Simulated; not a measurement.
These are the eigenvalues of the occupied orbitals of an atom or ion with whole-number occupations (eV). Calculated with a radial shooting solver on a logarithmic mesh with Libxc functionals: scalar-relativistic Kohn-Sham, Wu-Cohen GGA, spin-unpolarised, spherical densities, point nucleus.

orbital  eigenvalue
1s        -122444.6
2s        -23116.57
2p        -19048.31
3s        -5907.938
3p        -4785.419
3d        -3847.851
4s        -1555.135
4p        -1189.041
4d        -833.0803
4f        -459.8108
5s        -380.4666
5p        -265.9429
5d        -148.6206
6s         -89.4012
6p         -60.7504
5f         -42.5384

Which element is it, and in what charge state? The configuration may be excited.

Answer. Z = 94, plutonium, charge +4: Pu4+ in [Xe] 4f14 5d10 5f5 6s1 6p6. The list shows which subshells hold electrons but not how many an open one holds; the 1s level, -4499.8 hartree, gives Z - s = 94.9 by -(Z - s)^2/2, which with screening and relativity narrows Z to a few neighbours, and the depths of the outer levels then fix element, charge and occupations together.

Run time: the calculation behind this took 0.26 s of wall time on one thread (processor not recorded).
